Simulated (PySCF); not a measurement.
# C₆ coefficients of unlike pairs at UHF

Calculated with PySCF 2.14 from the dipole response of each species, C₆(A,B) = (3/π) ∫ α_A(iu) α_B(iu) du, in atomic units, from isotropic polarisabilities. For ions this is the dispersion term alone; charge-induced terms of lower order in 1/R come first.

```csv
species,configuration,basis,relativity,α (bohr³),C₆ (like pair)
La⁺,[Xe] 5d2 (3F),def2-QZVPPD with the def2 core potential (46 electrons) (7s5p4d3f2g),core potential,47.34,403.0
Mn,[Ar] 3d5 4s2 (6S),dyall-av2z (16s12p7d2f),none,106.1,1058
Kr³⁺,[Ar] 3d10 4s2 4p3 (4S),aug-cc-pVTZ-DK (7s6p4d2f),spin-free X2C,5.591,21.62
Ra,[Rn] 7s2 (1S),"aug-cc-pwCVTZ-X2C with one added diffuse shell each of s, p, d, f type (13s12p10d6f)",spin-free X2C,300.0,6466
```

(1) Estimate C₆ for Ra with La⁺.

No spin-orbit coupling is included.

The other pairs:

```json
{"pair": "Ra, Mn", "C₆": "2581"}
{"pair": "Kr³⁺, Mn", "C₆": "109.7"}
{"pair": "Kr³⁺, La⁺", "C₆": "84.34"}
{"pair": "Ra, Kr³⁺", "C₆": "243.2"}
{"pair": "Mn, La⁺", "C₆": "617.9"}
```

## Answers

(1) The integral gives 1450. The combination rule 2 C_A C_B / (C_A α_B/α_A + C_B α_A/α_B) gives 1458 and the geometric mean 1614.
